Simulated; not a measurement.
Start from `[F][Ga]([F])[SeH]` and change one atom or group to get `C[Se][Ga]([F])[F]`.

PBE0-D4/def2-TZVP geometries, multiplicity 1. Each molecule was computed in one conformer, which needn't be the lowest.

Scalar relativity is left out up to krypton.

```tsv
property	`[F][Ga]([F])[SeH]`
HOMO energy (B3LYP/def2-TZVPP) / eV	-7.93
HOMO–LUMO gap (PBE/def2-TZVPP) / eV	4.31
HOMO–LUMO gap (PBE0/def2-TZVPP) / eV	6.42
HOMO energy (PBE/def2-TZVPP) / eV	-6.98
LUMO energy (PBE/def2-TZVPP) / eV	-2.67
ideal-gas entropy at 298 K and 1 bar (rigid rotor, harmonic PBE0-D4/def2-TZVP) / J/(mol·K)	342
```

(1) Give the same properties after the change, and the shifts. (Estimate.)

Results:

(1) The program gave:
```
                                                                                  property  `C[Se][Ga]([F])[F]`  shift
                                                       HOMO energy (B3LYP/def2-TZVPP) / eV                -7.34   0.59
                                                       HOMO–LUMO gap (PBE/def2-TZVPP) / eV                 3.95  -0.36
                                                      HOMO–LUMO gap (PBE0/def2-TZVPP) / eV                 6.03  -0.39
                                                         HOMO energy (PBE/def2-TZVPP) / eV                -6.40   0.58
                                                         LUMO energy (PBE/def2-TZVPP) / eV                -2.44   0.23
ideal-gas entropy at 298 K and 1 bar (rigid rotor, harmonic PBE0-D4/def2-TZVP) / J/(mol·K)                  398     56
```

With PBE0 the HOMO rises by 0.61 eV and the LUMO rises by 0.22 eV, so the gap narrows by about 0.39 eV. PBE moves the HOMO by 0.58 eV and ωB97M-V by 0.62 eV. The zero-point energy changes by 78.4 kJ/mol with +9 modes. Modes under 60 cm⁻¹, often nearly free rotors, make the harmonic entropy too high.

B3LYP here is the variant with VWN-RPA as its local correlation; programs differ in this.

Spin–orbit coupling is left out; it splits and shifts lone-pair levels of the heavy atoms by tenths of an eV.

Positive LUMOs are unbound, so they and the gaps depend on the basis.

Wall-clock times of runs on species here (5 to 8 atoms): PBE0-D4/def2-TZVPP single point (2 runs), 3.5 to 4.6 s each; B97M-V/def2-TZVPP single point (2 runs), 8 to 13 s each; wB97M-V/def2-TZVPP single point (2 runs), 13 to 16 s each; PBE0-D4/def2-TZVP relaxation (2 runs), 36 to 43 s each; PBE0-D4/def2-TZVP vibrational analysis (2 runs), 2.5 to 3 min each. They ran on 2 to 4 threads of AMD EPYC 7R13 or Arm Neoverse V1. The hosts were shared, so the times are rough. The program was a development build.
